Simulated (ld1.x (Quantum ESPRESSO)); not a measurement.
# Building the TM potential for lithium (Li) (PBEsol, scalar-relativistic).

lithium (Li), norm-conserving Troullier–Martins (Kleinman–Bylander form), made with ld1.x (Quantum ESPRESSO) 7.5 (PBEsol, scalar-relativistic). Core none, reference 1s2 2s1 2p0. Waves: 1s (bound): rc 0.50 bohr; 2p (bound, empty): rc 4.20 bohr. Local part: the p channel. Core correction: none.

Occupied shells without a wave of their own: 2s. They enter only through the test configuration that unscreens the potential.

All-electron outer shells of the reference configuration (PBEsol, scalar-relativistic, ld1.x):

```json
{"shell": "1s", "level (eV)": "-51.37", "outermost node (bohr)": "–", "outermost maximum (bohr)": "0.36"}
{"shell": "2s", "level (eV)": "-2.82", "outermost node (bohr)": "0.84", "outermost maximum (bohr)": "3.16"}
{"shell": "2p", "level (eV)": "-1.06", "outermost node (bohr)": "–", "outermost maximum (bohr)": "3.91"}
```

What the tests gave:

```
Cutoffs needed           : 260 Ry and 300 Ry (the cutoffs (Ry, on a coarse ladder) from which the occupation-weighted sum of valence levels, in a spherical-Bessel basis at the reference potential, stays within 10 and 1 mRy of its value at 400 Ry)
Ghost test               : no extra level below or beside the all-electron valence levels (s, p, d, f tested) (spherical-Bessel basis up to 400 Ry, 20 bohr box)
Largest excitation error : -405 meV (all-electron minus pseudo) for 1s1 2s1 2p0, out of 4 test configurations
```

Generation and tests took about 0.79 s on one core of a shared server CPU.
